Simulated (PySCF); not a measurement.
Computational details: structure optimised with GFN2-xTB, PBE0/pcSseg-1 with gauge-including orbitals, in PySCF 2.14.0 with density-fitted response routines (one computed conformer, relativity neglected, equivalent nuclei averaged, isolated molecule).

δ = σ(ref) − σ, references computed at the same level: 1H, 13C vs TMS. Shifts are as computed. Against solution values, carbons near 30 ppm lie about +3 ppm off and those near 130 ppm about +5 ppm; carbons on Cl a further +6 ppm. Of 1211 compounds with measured shifts, 218 miss one by over three times the rms of a fit or turn the order of signals round; such compounds aren't used in these exercises. Carbons bonded to Cl come out too deshielded.

Q: Order these molecules by the shift of their most deshielded carbon-bound hydrogen, lowest δ first.
A. C=CCC1=CC=C[SiH2]1
B. CN(C)[SiH2]C(C)(C)C
C. N#C/C=C1/C=CC=C1F
D. C/C(=C\COC=O)C(Cl)Cl

A: B (2.61 ppm, hydrogen on a methyl carbon bonded to N), C (6.48 ppm, hydrogen on an alkene CH), A (7.20 ppm, hydrogen on an alkene CH), D (8.12 ppm, hydrogen on an ester carbonyl carbon).

Q: Order these molecules by the shift of their most shielded carbon-bound hydrogen, lowest δ first.
A. C=CCC1=CC=C[SiH2]1
B. CN(C)[SiH2]C(C)(C)C
C. C/C(=C\COC=O)C(Cl)Cl
D. N#C/C=C1/C=CC=C1F

A: B (1.06 ppm, hydrogen on a methyl carbon), C (2.00 ppm, hydrogen on an allylic methyl carbon), A (3.24 ppm, hydrogen on an allylic sp3 CH2), D (5.58 ppm, hydrogen on an alkene CH).

Q: How many 13C and 1H signals does each give (equivalence by symmetry and fast rotation, but not about amide C–N or C=N bonds)? `C=CCC1=CC=C[SiH2]1`, `CN(C)[SiH2]C(C)(C)C`, `N#C/C=C1/C=CC=C1F`, `C/C(=C\COC=O)C(Cl)Cl`

A: C=CCC1=CC=C[SiH2]1: 7 C, 8 H; CN(C)[SiH2]C(C)(C)C: 3 C, 3 H; N#C/C=C1/C=CC=C1F: 7 C, 4 H; C/C(=C\COC=O)C(Cl)Cl: 6 C, 5 H.

Timing: 4 timed runs behind this (PBE0/pcSseg-1 NMR shielding; inputs of 13 to 25 atoms) needed 69 s to 2.5 min of wall time each, on one thread of Intel Xeon or Intel Xeon at 2.5 GHz (where recorded). Some hosts were shared with other jobs, which can slow a run.
